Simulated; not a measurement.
Program: an electronic-structure code. Geometries: PBE0-D4/def2-TZVP. ΔE: electronic, gas phase. CCSD(T)/CBS adds triple-zeta CCSD(T) − MP2 to the extrapolated MP2 energy (def2 sets, frozen cores). Functionals use def2-TZVPP. Each species was taken in one conformer, which may not be the lowest.

Reaction (ligand exchange at a B–C bond): `BC1(F)C=C1` + `CN[SiH2]F` → `BN(C)[SiH2]F` + `FC1C=C1`

`BC1(F)C=C1`:

```xyz
9

B    -0.654    0.849    0.997
C    -0.128    0.272   -0.318
F    -0.437    1.003   -1.466
C     0.055   -1.194   -0.570
C     1.138   -0.521   -0.433
H    -0.411    0.255    2.004
H    -1.288    1.860    1.022
H    -0.484   -2.099   -0.788
H     2.210   -0.426   -0.448
```

`CN[SiH2]F`:

Cartesian coordinates in Å:
```
C -0.266 -0.046 1.382
N -0.619 -0.080 -0.022
Si 0.474 -0.012 -1.313
F 1.076 1.448 -1.609
H -0.372 0.950 1.825
H -0.878 -0.746 1.959
H 0.776 -0.350 1.502
H -1.593 0.106 -0.203
H -0.244 -0.417 -2.542
H 1.647 -0.853 -0.980
```

`BN(C)[SiH2]F`:

```xyz
12

B    -0.310   -0.349   -1.570
N    -0.010    0.024   -0.255
C     0.544    1.338    0.068
Si   -0.270   -1.065    1.068
F    -1.381   -0.459    2.045
H    -0.777   -1.431   -1.775
H    -0.089    0.419   -2.463
H     0.724    1.894   -0.852
H    -0.147    1.912    0.691
H     1.489    1.244    0.610
H    -0.742   -2.364    0.557
H     0.968   -1.162    1.877
```

`FC1C=C1`:

```xyz
7

F     0.598    0.770   -1.537
C     0.591    0.010   -0.377
C    -0.255    0.443    0.731
C    -0.668   -0.588    0.054
H     1.568   -0.453   -0.268
H    -0.416    1.159    1.519
H    -1.418   -1.342   -0.122
```

```csv
level,ΔE (kcal/mol)
B2PLYP,-28.8
HF/def2-QZVPP,-28.2
```

(1) What does CCSD(T)/CBS give? (Best estimate.)

Largest T1 diagnostic among the species: 0.012.

Answers

(1) The program gave: -29.0 kcal/mol. The listed levels differ from it by 0.2, 0.8 kcal/mol.

In def2-TZVPP, CCSD(T) changes the Hartree–Fock value by −1.6 kcal/mol (the triples alone add −0.3 kcal/mol) and MP2 changes it by −1.8 kcal/mol.

CCSD(T)/CBS has its own doubt, a few kJ/mol and more with outer-core shells, so smaller differences from it don't rank the levels.

Wall-clock times of runs on species here (7 to 12 atoms): PBE0-D4/def2-TZVPP single point (4 runs), 1.8 to 3.2 s each on 2 to 4 threads; MP2/def2-QZVPP single point (4 runs), 11 to 24 s each on 2 to 4 threads; PBE0-D4/def2-TZVP relaxation (4 runs), 14 to 42 s each on 2 to 4 threads; CCSD(T)/def2-TZVPP single point (4 runs), 12 s to 2.9 min each on 2 to 4 threads, plus one NVIDIA H100 GPU for one of the runs; PBE0-D4/def2-TZVP vibrational analysis (3 runs), 61 s to 3.2 min each on 2 threads. They ran on various AMD EPYC, Arm Neoverse and Intel Xeon processors (where recorded). Some hosts and some GPUs were shared, so the times are rough. The program was a development build.
